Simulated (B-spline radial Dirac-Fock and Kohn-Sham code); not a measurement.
## Hs⁸⁸⁺: scattering cross sections and density moments

System: hassium as Hs⁸⁸⁺, 1s2 2s2 2p6 3s2 3p6 3d2 (predicted ground configuration).

Method: Dirac-Fock densities. Computed with a B-spline atomic structure program.

* Sum of ⟨r⟩: 1.470 bohr
* Sum of ⟨r²⟩: 0.1626 bohr²
* Sum of ⟨1/r⟩: 768.93 per bohr
* Langevin diamagnetic susceptibility: -0.129 × 10⁻⁶ cm³/mol
* Lamb shielding (α²/3)Σ⟨1/r⟩: 13650 ppm

Coherent scattering is the Thomson cross section weighted by f₀², without anomalous dispersion; incoherent scattering is Klein-Nishina weighted by S. The Lamb formula is the non-relativistic shielding expression. Electron correlation is left out. A dash stands where the photon energy is too low for the impulse approximation behind that column.

| hν (keV) | coherent (b) | incoherent (b) | incoherent per electron (b) |
| --- | --- | --- | --- |
| 2 | 265.7 | – | – |
| 5 | 263.5 | – | – |
| 17.4793 | 237.5 | – | – |
| 20 | 229.8 | – | – |
| 30 | 195.7 | – | – |
| 100 | 60.96 | 4.850 | 0.243 |
| 200 | 23.04 | 5.644 | 0.282 |
| 1000 | 1.476 | 3.968 | 0.198 |

Incoherent scattering overtakes coherent scattering between 200 and 1000 keV.
